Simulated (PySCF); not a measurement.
PySCF was given this input:
```python
from pyscf import gto, scf, dft

mol = gto.Mole()
mol.atom = '''
    Se   -0.27515765    0.21062466    0.09654945
    F    -0.98378623   -1.52957270    0.11925341
    F     0.76808438    1.51402588   -0.68319720
    F     1.20655546   -0.70123495    0.20131934
'''
mol.basis = 'sto-3g'
mol.spin = 1
mol.verbose = 4
mol.build()

mf = dft.UKS(mol)
mf.xc = 'r2scan'
mf.kernel()
g = mf.nuc_grad_method()
grad = g.kernel()
```

What does this run give for the number of basis functions, HOMO energy?


```json
{
 "number_of_basis_functions": "33",
 "HOMO energy": "-2.17 eV"
}
```

These values belong to the state on which the SCF converged, which isn't shown to be the lowest.

Roughly what does it cost on one core?

about 11 core-seconds (a rough figure).
